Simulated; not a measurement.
All-electron atom: Hs10+ in [Rn] 5f12. All-electron calculation, non-relativistic Kohn-Sham, LDA (Slater exchange, Perdew-Wang correlation), spin-polarised, spherical densities, point nucleus; open shells are filled with parallel spins first (spin-orbit coupling, left out, can overturn this in heavy ions); relativity is left out, which matters for an element this heavy. Program: a radial shooting solver on a logarithmic mesh with Libxc functionals.

Unscreened Slater integrals over Kohn-Sham orbitals (cm^-1). They are taken over the spin-up orbitals.

integral    value
F0(6p,6p)  158110
F2(6p,6p)   87786
F0(6p,6s)  162620
G1(6p,6s)  114110
F0(6p,5f)  186440
F2(6p,5f)   71957
G2(6p,5f)   27756
G4(6p,5f)   23716
F0(6s,6s)  167730
F0(6s,5f)  195310
G3(6s,5f)   30652
F0(5f,5f)  270510
F2(5f,5f)  139170
F4(5f,5f)   93277
F6(5f,5f)   69524

Derived for the open shells (J is the average intra-shell exchange parameter used in DFT+U). 5f: F4/F2 = 0.670, F6/F2 = 0.500, J = (286 F2 + 195 F4 + 250 F6)/6435 = 11710 cm^-1.

The run behind this needed 0.26 s of wall time on one thread (processor not recorded).
